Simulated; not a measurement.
Reactions of CH2OSTe, SMILES `O=C(S)[TeH]`.

Calculated with an electronic-structure code (gas phase, PBE0-D4/def2-TZVP geometries, no zero-point term in ΔE). CCSD(T)/CBS adds triple-zeta CCSD(T) − MP2 to the extrapolated MP2 energy (def2 sets, frozen cores). This one scheme is used for every species, atoms too. Open shells (•) are unrestricted, without spin–orbit coupling. Spin–orbit coupling would lower the free atoms: a little for C, O, S; strongly for Te. def2 core potentials past Kr. Bonds to Ge, Se, Te are less sure, by a few kJ/mol each and by 10 to 20 or more in all where they break to atoms, as the def2 sets lack core-valence functions. Scalar relativity is left out up to krypton. One conformer a species, not always the lowest.

Question: Order these by ΔE at CCSD(T)/CBS, lowest first. (Estimate.)
A. `O=C(S)[TeH]` + H₂O → `O=C(O)[TeH]` + H₂S
B. `O=C(S)[TeH]` → C• + 2 H• + O• + S• + Te•
C. `O=C(S)[TeH]` + `O=C[SeH]` → `O=C[Se]C(=O)S` + H₂Te
D. `O=C(S)[TeH]` + `[NH2][GeH3]` → `O=C(S)[NH][GeH3]` + H₂Te

Answer: D (-11.9 kcal/mol), A (-4.5 kcal/mol), C (+4.1 kcal/mol), B (+473.3 kcal/mol).

Largest T1 diagnostic: 0.017, for `O=C[Se]C(=O)S`.

Wall times of runs on species here (3 to 10 atoms): PBE0-D4/def2-TZVP relaxation (9 runs), 0.6 s to 1.7 min each; PBE0-D4/def2-TZVP vibrational analysis (9 runs), 0.8 s to 3.6 min each. They ran on 2 to 4 threads of various AMD EPYC, Arm Neoverse and Intel Xeon processors (where recorded). Some hosts were shared, so the times are rough. The program was a development build.
